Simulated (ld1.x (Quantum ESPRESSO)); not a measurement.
**americium (Am) TM: all-electron and pseudo phase curves**

americium, norm-conserving Troullier–Martins (Kleinman–Bylander form), made with ld1.x (Quantum ESPRESSO) 7.5 (PBEsol, scalar-relativistic). Core [Xe] 4f14, reference 5d10 5f7 6s2 6p6 6d0 7s0 7p0 (charge +2). Waves: 6s (bound): rc 1.45 bohr; 6p (bound): rc 2.80 bohr; 5d (bound): rc 0.90 bohr; 5f (bound): rc 1.55 bohr. Local part: the f channel. Core correction: a·sin(br)/r model core, default radius (core density twice the valence density).

The phase is arctan(r·u′/u) with u = r·R(r), unwrapped; energies in Ry, scanned from -11 to 5 Ry. A pole is an energy at which the radial function vanishes at the test radius. The pseudo phase is shifted by a multiple of π to meet the all-electron one at the reference energy, and phase errors are pseudo minus all-electron; the curves can meet again beyond the range given. Levels narrower than the energy grid can be missing from the lists of poles. Where the grid stepped over a known ghost or core level, its pole and its step of π were put in at the level’s energy.

**Question.** For each channel, where are the poles, and over which energies does the pseudopotential scatter like the atom?

**Answer.**

| channel | radius (bohr) | reference energy (Ry) | poles, all-electron | poles, pseudo | unbroken range about the reference energy with phases within 0.05 rad | phase error 1 Ry above the reference energy (rad) |
| --- | --- | --- | --- | --- | --- | --- |
| s | 3.05 | -4.75 | -4.71, 1.22 | -4.71, 1.12 | below 3.2 | -0.000 |
| p | 3.05 | -2.68 | -2.50, 3.02 | -8.00, -2.50, 2.62 | -8.0 to -0.4 | -0.002 |
| d | 3.05 | -9.16 | -0.10 | -0.07 | below -1.3 | +0.000 |
| f | 3.05 | -1.18 | -1.10, 2.87 | -1.10, 2.94 | below 4.9 | +0.002 |

Note: ghost states, extra bound levels that the all-electron valence spectrum of the same l lacks: s at -299.9 eV, p at -108.9 eV. A true bound ghost makes a file unfit for plane-wave use.

Phases in the d channel:

```tsv
E (Ry)	all-electron	pseudo
-11.00	1.466	1.466
-10.52	1.464	1.464
-10.04	1.461	1.461
-9.56	1.458	1.458
-9.08	1.455	1.455
-8.60	1.451	1.451
-8.12	1.447	1.447
-7.64	1.442	1.442
-7.16	1.437	1.437
-6.68	1.431	1.431
-6.20	1.425	1.425
-5.72	1.417	1.417
-5.24	1.408	1.408
-4.76	1.397	1.397
-4.28	1.384	1.384
-3.80	1.367	1.367
-3.32	1.344	1.344
-2.84	1.310	1.310
-2.36	1.254	1.255
-1.88	1.138	1.142
-1.40	0.738	0.761
-0.92	-0.930	-0.879
-0.44	-1.456	-1.442
0.04	-1.604	-1.596
0.52	-1.693	-1.685
1.00	-1.781	-1.772
1.48	-1.911	-1.896
1.96	-2.213	-2.178
2.44	-3.258	-3.175
2.92	-4.188	-4.170
3.40	-4.449	-4.446
3.88	-4.558	-4.558
4.36	-4.620	-4.620
4.84	-4.661	-4.662
```

The phases are scanned on a grid, which can step over a narrow ghost, so a range of agreement may be shorter than given.

Cost: the run behind this took 9 s (wall time) on one thread (processor not recorded).
